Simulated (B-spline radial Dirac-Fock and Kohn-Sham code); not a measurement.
# Magnetic form factor of the 6d shell of Ra

System: the Ra atom, [Rn] 6d1 7s1 (not the ground configuration).

Method: configuration-average Dirac-Fock orbitals. Computed with a radial B-spline solver. ⟨j_K⟩ is the integral of the 6d radial density with the spherical Bessel function j_K(4πsr), s = sin θ/λ.

| s (Å⁻¹) | ⟨j0⟩ | ⟨j2⟩ | ⟨j4⟩ |
| --- | --- | --- | --- |
| 0 | 1.0000 | 0.0000 | 0.0000 |
| 0.05 | 0.6265 | 0.1319 | 0.0119 |
| 0.1 | 0.1773 | 0.2059 | 0.0670 |
| 0.15 | 0.0082 | 0.1504 | 0.0988 |
| 0.2 | -0.0245 | 0.0824 | 0.0927 |
| 0.25 | -0.0178 | 0.0366 | 0.0718 |
| 0.3 | -0.0053 | 0.0115 | 0.0498 |
| 0.35 | 0.0038 | 0.0001 | 0.0315 |
| 0.4 | 0.0081 | -0.0034 | 0.0181 |
| 0.45 | 0.0089 | -0.0030 | 0.0090 |
| 0.5 | 0.0077 | -0.0011 | 0.0035 |
| 0.6 | 0.0034 | 0.0027 | -0.0008 |
| 0.7 | 0.0002 | 0.0042 | -0.0005 |
| 0.8 | -0.0011 | 0.0038 | 0.0009 |
| 0.9 | -0.0010 | 0.0026 | 0.0020 |
| 1 | -0.0003 | 0.0013 | 0.0025 |
| 1.1 | 0.0003 | 0.0004 | 0.0024 |
| 1.2 | 0.0008 | -0.0001 | 0.0020 |
| 1.4 | 0.0011 | -0.0003 | 0.0009 |
| 1.6 | 0.0008 | 0.0001 | 0.0002 |

Radial moments of the shell: ⟨r²⟩ = 26.60, ⟨r⁴⟩ = 1434, ⟨r⁶⟩ = 134400 in powers of bohr.
